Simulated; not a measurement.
A nudged elastic band was laid between two geometries of Cl₂FH₄HfNO (10 atoms, charge 0, multiplicity 1).

Computed with an electronic-structure code, RKS PBE-D4/def2-SVP.

| Property | Result |
| --- | --- |
| movable images | 7 |
| climbing image | yes |
| spring | 5.0 eV/Å² |
| optimiser | quadratic models (default) |
| start path | through a guess of the saddle point |
| force threshold | 0.03 eV/Å |
| iteration limit | 60 |
| end points | relaxed |

Initial state:

```xyz
10
Properties=species:S:1:pos:R:3
Hf 0.008 0.158 0.238
N -0.165 -0.081 2.273
H -1.056 0.050 2.768
H 0.384 -0.770 2.801
F 1.835 -0.003 -0.377
Cl -1.627 1.623 -0.674
Cl -0.771 -1.943 -0.556
O 1.040 2.148 1.098
H 1.993 2.231 0.896
H 0.977 1.842 2.033
```

Final state:

```xyz
10
Properties=species:S:1:pos:R:3
Hf 0.354 0.446 0.051
N -0.353 0.277 2.387
H -1.297 0.655 2.553
H -0.345 -0.688 2.745
F 1.023 0.666 -1.740
Cl -1.817 1.427 -0.224
Cl 0.599 -1.930 0.266
O 1.704 1.548 0.942
H 2.452 2.031 0.552
H 0.300 0.823 2.968
```

(1) What changes between the two ends?

(2) What energy profile does the band end with?

(3) What is the geometry of the highest image?

(4) What are the harmonic wavenumbers there?

## Answers

(1) Bonds broken: O8–H10. Bonds formed: N2–H10.

(2) It converged. The highest image is number 2 of 0 to 8, 2.2 kcal/mol above the first end and 27.9 kcal/mol above the last; the last end lies 25.8 kcal/mol below the first. A vibrational analysis at the climbing image gives one clearly imaginary mode, 450i cm⁻¹: a first-order saddle point. The orbitals stay closed-shell, which can raise the energy where a bond breaks towards radicals; this wasn't checked here.

```json
{"image": "0", "path coordinate (Å)": "0.00", "energy (kcal/mol)": "0.0", "O8–H10 (Å)": "0.99", "N2–H10 (Å)": "2.25"}
{"image": "1", "path coordinate (Å)": "0.50", "energy (kcal/mol)": "0.5", "O8–H10 (Å)": "1.01", "N2–H10 (Å)": "1.86"}
{"image": "2", "path coordinate (Å)": "0.99", "energy (kcal/mol)": "2.2", "O8–H10 (Å)": "1.11", "N2–H10 (Å)": "1.47"}
{"image": "3", "path coordinate (Å)": "1.65", "energy (kcal/mol)": "-13.4", "O8–H10 (Å)": "1.71", "N2–H10 (Å)": "1.06"}
{"image": "4", "path coordinate (Å)": "2.32", "energy (kcal/mol)": "-19.9", "O8–H10 (Å)": "2.08", "N2–H10 (Å)": "1.03"}
{"image": "5", "path coordinate (Å)": "2.98", "energy (kcal/mol)": "-22.8", "O8–H10 (Å)": "2.31", "N2–H10 (Å)": "1.03"}
{"image": "6", "path coordinate (Å)": "3.64", "energy (kcal/mol)": "-25.1", "O8–H10 (Å)": "2.50", "N2–H10 (Å)": "1.03"}
{"image": "7", "path coordinate (Å)": "4.31", "energy (kcal/mol)": "-25.8", "O8–H10 (Å)": "2.70", "N2–H10 (Å)": "1.03"}
{"image": "8", "path coordinate (Å)": "4.97", "energy (kcal/mol)": "-25.8", "O8–H10 (Å)": "2.57", "N2–H10 (Å)": "1.03"}
```

(3) 
```xyz
10
Properties=species:S:1:pos:R:3
Hf 0.063 0.285 0.121
N -0.070 0.122 2.290
H -0.998 0.222 2.727
H 0.372 -0.691 2.741
F 1.742 0.111 -0.797
Cl -1.615 1.616 -0.877
Cl -0.694 -1.942 -0.231
O 1.071 1.951 1.230
H 1.996 2.253 1.203
H 0.751 1.329 2.093
```

(4) 450i, 55, 98, 111, 132, 134, 182, 229, 331, 352, 357, 375, 561, 571, 627, 639, 687, 911, 1334, 1483, 2005, 3418, 3501, 3751 cm⁻¹.

Run time: 4.9 min on 4 threads of Arm Neoverse V2, on a shared host, peak memory 0.2 GiB.
